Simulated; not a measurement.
Input (CCSD(T)/aug-cc-pV(D+d)Z):
A basis named .json is the Basis Set Exchange file of that set.

Input:
```yaml
crystal:
  periodic: [false, false, false]
  atoms:
    - {symbol: Si, position_ang: [-0.66022217, -0.36529988, -0.01831391]}
    - {symbol: F, position_ang: [-1.33033620, 1.07960417, -0.10893525]}
    - {symbol: Cl, position_ang: [1.37319119, -0.14594638, 0.07402386]}
    - {symbol: H, position_ang: [-1.00303459, -1.10929614, -1.23886054]}
    - {symbol: H, position_ang: [-1.12507936, -1.01185463, 1.21726677]}
basis:
  gaussian:
    orbitals: aug-cc-pV_D+d_Z.json
magnetization: {spin_polarized: false}
correlation: {method: ccsd_t, electrons: outside_noble_gas}
output: {forces: true}
```

Output:

```
Functional definition: HF
integrals: 0.15 GiB planned
1023 factors; integrals over basis functions are off by at most 5.6e-4 eV
mean field: 0.36 GiB planned
mean field evaluation 1: about -23105.5890 eV, gradient 2.6e1 eV
mean field evaluation 2: about -23105.6986 eV, gradient 2.7e1 eV
mean field evaluation 4: about -23107.2327 eV, gradient 2.0e0 eV
mean field evaluation 8: about -23107.2547 eV, gradient 1.3e-1 eV
mean field evaluation 16: about -23106.6718 eV, gradient 1.6e1 eV
mean field -23107.25475241 eV, -849.1759494911 hartree, gradient 2.4e-6 eV, S^2 0.000000; 0 other end points of the search recorded, 0 dependent functions left out
11 core orbitals not correlated
reference -23107.25475241 eV, -849.1759494911 hartree; 10, 10 occupied and 84, 84 virtual orbitals, 1023 factors
densities: 0.59 GiB planned
second order -12.44466642 eV of doubles, -0.00000000 eV of singles
coupled cluster: 0.41 GiB planned
cycle   1  -12.89821680 eV  change   -4.5e-1 eV  update   8.2e-2
cycle   2  -13.18704913 eV  change   -2.9e-1 eV  update   2.4e-2
cycle   3  -13.26206562 eV  change   -7.5e-2 eV  update   1.2e-2
cycle   4  -13.25908306 eV  change    3.0e-3 eV  update   2.2e-3
cycle   5  -13.25744529 eV  change    1.6e-3 eV  update   8.7e-4
cycle   6  -13.25755095 eV  change   -1.1e-4 eV  update   2.5e-4
cycle   7  -13.25752407 eV  change    2.7e-5 eV  update   8.7e-5
cycle   8  -13.25750067 eV  change    2.3e-5 eV  update   2.7e-5
cycle   9  -13.25750639 eV  change   -5.7e-6 eV  update   9.5e-6
perturbative correction -0.33674780 eV, -0.0123752535 hartree
the calculation of the forces begins
Total energy: -23120.84900660 eV, -849.6755291183 hartree
Atom 0 at    -0.660222    -0.365300    -0.018314 Å, force     0.103434    -0.824753     0.037860 eV/Å
Atom 1 at    -1.330336     1.079604    -0.108935 Å, force    -0.405542     0.885353    -0.055276 eV/Å
Atom 2 at     1.373191    -0.145946     0.074024 Å, force     0.349954     0.038106     0.015877 eV/Å
Atom 3 at    -1.003035    -1.109296    -1.238861 Å, force    -0.020260    -0.052278    -0.072951 eV/Å
Atom 4 at    -1.125079    -1.011855     1.217267 Å, force    -0.027586    -0.046428     0.074489 eV/Å
Dipole moment:    -0.120225    -0.267766     0.004649 e Å
```
